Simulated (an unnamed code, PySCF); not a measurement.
Pulling on the Se4–H5 bond in AlH3Se (SMILES [AlH2][SeH]) (multiplicity 1 held, fragments rigid). Energies count from the point at 1.472 Å.
Geometry at that point (charge 0, multiplicity 1):
```xyz
5

Al     0.3641     0.0275    -1.5573
H     -0.6985    -0.5698    -2.5521
H      1.7454     0.6424    -1.9937
Se    -0.2012    -0.0305     0.6966
H      1.0606     0.6067     1.1072
```

Restricted levels (R-, RO-) in cc, def2 and unpolarised 6-31G sets keep to the state of the molecule at rest. U- levels take the lowest unrestricted solution at each point, which mixes spins at long bonds. Active spaces are followed from a long bond inwards. Of the coupled-cluster curves, these end over 12 kcal/mol above U-CCSD(T), on another limit or by the restricted method's failure: R-CCSD/def2-TZVPP. Curves can end on different states.

Cores are frozen in the correlated methods. Filled d and f shells under p-block atoms count as core. Rows in LANL2DZ carry no dispersion term and start afresh at each structure. LANL2DZ brings its own core potentials from Na on.

Codes used: unnamed code; PySCF for LANL2DZ rows.

Energies in kcal/mol.

```csv
R (Å),R-PBE/def2-TZVPP,U-B3LYP/LANL2DZ,R-CCSD/def2-TZVPP,R-CCSD(T)/def2-TZVPP,"FIC-MRCISD+Q on CASSCF(4,3)/def2-TZVPP"
1.178,36.9,39.7,35.6,35.9,35.8
1.325,7.4,8.8,6.6,6.7,6.7
1.472,0.0,0.0,0.0,0.0,0.0
1.619,3.6,2.4,4.6,4.4,4.4
1.766,12.3,10.2,14.3,13.8,13.8
1.987,28.9,25.8,31.8,30.8,30.6
2.208,45.5,42.2,48.6,46.8,46.4
2.576,68.8,61.9,70.1,66.0,65.5
2.944,85.5,69.9,83.0,75.3,75.4
3.386,98.4,73.3,90.4,77.7,80.0
3.974,107.8,74.7,94.1,75.7,81.6
4.710,112.9,75.1,95.4,73.0,82.0
```

Doubts at one or more of the structures used: a restricted determinant that unrestricted orbitals would lower (R-PBE/def2-TZVPP, R-CCSD/def2-TZVPP, R-CCSD(T)/def2-TZVPP); a spin-contaminated determinant (U-B3LYP/LANL2DZ); other coupled-cluster roots lie near (R-CCSD/def2-TZVPP, R-CCSD(T)/def2-TZVPP); active orbitals that take no part (FIC-MRCISD+Q on CASSCF(4,3)/def2-TZVPP).
